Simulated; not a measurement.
Results of a calculation; reference values are marked as such.
Dy2+, configuration [Xe] 4f10.

Code: a radial shooting solver on a logarithmic mesh with Libxc functionals. Model: Dirac Kohn-Sham, PBE, spin-unpolarised, spherical densities, finite nucleus; open shells are shared between the two j in proportion to 2j + 1; Fermi nuclear charge, rms radius 5.2218 fm.

Energy parts (eV):
total: -331066.91
kinetic: 363089.12
electron-nucleus: -815403.69
Hartree: 128435.37
exchange-correlation: -7187.71

Orbitals (lengths in bohr, moments of r in powers of bohr; r(max) is where P^2 peaks):
orbital	occ.	eigenvalue (eV)	r(max)	<r^2>	<r^4>
1s1/2	2	-53604.68	0.01337	0.0006095	9.919e-07
2s1/2	2	-8933.548	0.07621	0.009461	0.0001553
2p1/2	2	-8497.719	0.05740	0.006846	0.00009556
2p3/2	4	-7697.511	0.06342	0.008072	0.0001279
3s1/2	2	-1999.244	0.2157	0.06276	0.005959
3p1/2	2	-1808.962	0.2031	0.05826	0.005381
3p3/2	4	-1642.775	0.2157	0.06521	0.006688
3d3/2	4	-1315.509	0.1708	0.05170	0.004769
3d5/2	6	-1279.219	0.1744	0.05364	0.005100
4s1/2	2	-406.5723	0.4945	0.3172	0.1466
4p1/2	2	-331.4871	0.4977	0.3327	0.1659
4p3/2	4	-294.3647	0.5246	0.3711	0.2066
4d3/2	4	-170.6959	0.5298	0.4234	0.2933
4d5/2	6	-163.9755	0.5386	0.4387	0.3152
5s1/2	2	-62.9199	1.160	1.906	5.422
5p1/2	2	-42.7195	1.267	2.439	9.291
5p3/2	4	-37.9982	1.350	2.792	12.21
4f5/2	4.28571	-17.5507	0.5365	0.9974	3.196
4f7/2	5.71429	-16.6698	0.5418	1.047	3.597

The highest occupied level is 4f7/2 at -16.670 eV. For comparison, the ionisation energy in NIST's Atomic Spectra Database is 22.89 eV (semi-empirical). In exact Kohn-Sham theory the highest level is minus the ionisation energy, but local and semilocal functionals leave it too shallow, through self-interaction and a potential that decays too fast; potentials with the right tail come closer. Summed over all electrons, <r^2> = 38.32 bohr^2, which gives a Langevin (diamagnetic) susceptibility term of -30.3 x 10^-6 cm^3/mol. The density falls to 0.001 e/bohr^3 at r = 3.40 bohr.

Beside tabulated values, note that spin-unpolarised runs miss the spin-polarisation part of the exchange energy of open shells.

Time and hardware: the calculation behind this took 0.17 s on one thread (processor not recorded).
